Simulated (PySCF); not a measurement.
## Bonding in Ti(OCF3)4

Species: Ti(OCF3)4, C₄F₁₂O₄Ti (singlet state).
Z-matrix (Å and degrees, PBE0-D3(BJ)/def2-SVP geometry), rows numbered from 1:
```
Ti
O   1  1.7831
C   2  1.3423  1  149.83
F   3  1.3234  2  110.41  1   109.81
F   3  1.3224  2  110.31  1  -130.02
F   3  1.3305  2  110.49  1   -10.11
O   1  1.7767  2  108.91  3   -41.45
C   7  1.3431  1  155.05  2   158.53
F   8  1.3287  7  110.42  1    19.04
F   8  1.3221  7  110.23  1   139.01
F   8  1.3238  7  110.41  1  -100.89
O   1  1.7746  2  109.19  3  -161.91
C  12  1.3431  1  159.33  2    41.32
F  13  1.3270 12  110.40  1    11.19
F  13  1.3229 12  110.31  1   131.11
F  13  1.3228 12  110.35  1  -108.81
O   1  1.7779  2  109.89  3    77.87
C  17  1.3433  1  155.41  2    91.52
F  18  1.3248 17  110.50  1    89.94
F  18  1.3217 17  110.24  1  -149.91
F  18  1.3275 17  110.39  1   -30.00
```

Bond orders from the PBE0/pcSseg-1 (pcSseg-2 on Ti) density (PySCF). Isolated species at its PBE0-D3(BJ)/def2-SVP geometry, gas phase.

Problem. Give the Mayer order of every bond, beside its length.

Solution. 
```json
{"bond": "Ti1–O2", "length (Å)": "1.783", "Mayer order": "0.908"}
{"bond": "Ti1–O7", "length (Å)": "1.777", "Mayer order": "0.911"}
{"bond": "Ti1–O12", "length (Å)": "1.775", "Mayer order": "0.907"}
{"bond": "Ti1–O17", "length (Å)": "1.778", "Mayer order": "0.908"}
{"bond": "O2–C3", "length (Å)": "1.342", "Mayer order": "0.999"}
{"bond": "C3–F4", "length (Å)": "1.323", "Mayer order": "1.044"}
{"bond": "C3–F5", "length (Å)": "1.322", "Mayer order": "1.053"}
{"bond": "C3–F6", "length (Å)": "1.330", "Mayer order": "1.005"}
{"bond": "O7–C8", "length (Å)": "1.343", "Mayer order": "0.994"}
{"bond": "C8–F9", "length (Å)": "1.329", "Mayer order": "1.014"}
{"bond": "C8–F10", "length (Å)": "1.322", "Mayer order": "1.056"}
{"bond": "C8–F11", "length (Å)": "1.324", "Mayer order": "1.042"}
{"bond": "O12–C13", "length (Å)": "1.343", "Mayer order": "0.994"}
{"bond": "C13–F14", "length (Å)": "1.327", "Mayer order": "1.021"}
{"bond": "C13–F15", "length (Å)": "1.323", "Mayer order": "1.052"}
{"bond": "C13–F16", "length (Å)": "1.323", "Mayer order": "1.047"}
{"bond": "O17–C18", "length (Å)": "1.343", "Mayer order": "0.995"}
{"bond": "C18–F19", "length (Å)": "1.325", "Mayer order": "1.037"}
{"bond": "C18–F20", "length (Å)": "1.322", "Mayer order": "1.059"}
{"bond": "C18–F21", "length (Å)": "1.328", "Mayer order": "1.017"}
```

Bonds between the same two heavy elements. O–Ti: all 4 within 0.02 of one another (0.907 to 0.911). C–O: all 4 within 0.02 of one another (0.994 to 0.999). C–F: lowest C3–F6 (1.005, 1.330 Å), highest C18–F20 and C8–F10 (1.059, 1.322 Å). Bonds named together lie within 0.004.

Problem. Sum the orders of all bonds at each heavy atom with more than one neighbour.

Solution. Ti1 3.634, O2 1.907, C3 4.101, O7 1.905, C8 4.106, O12 1.901, C13 4.114, O17 1.903, C18 4.108. Orders between atoms that aren't bonded are not in these sums.

Mayer orders depend on the basis set.

The PBE0/pcSseg-1 Ti:pcSseg-2 NMR shielding run behind this (21 atoms in its input) needed 2.8 min of wall time on 2 threads of AMD EPYC 7B13, with a peak memory of 3.6 GiB. The host was shared with other jobs.
